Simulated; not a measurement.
Input:

Input:
```yaml
crystal:
  periodic: [false, false, false]
  atoms:
    - {symbol: Ge, position_ang: [0.20970819, -0.16279412, 0.26906881]}
    - {symbol: O, position_ang: [0.90778365, 0.08363465, -1.24146200]}
    - {symbol: F, position_ang: [-1.55254792, 0.50448164, 0.14683270]}
basis:
  gaussian:
    orbitals: aug-cc-pVTZ
total_charge: -1
magnetization: {spin_polarized: false}
correlation: {method: ccsd_t, electrons: outside_noble_gas}
```

Problem. Which total energy does the run end on?

Solution. -2250.50216 Eh (CCSD(T)/aug-cc-pVTZ). The basis has 151 functions.
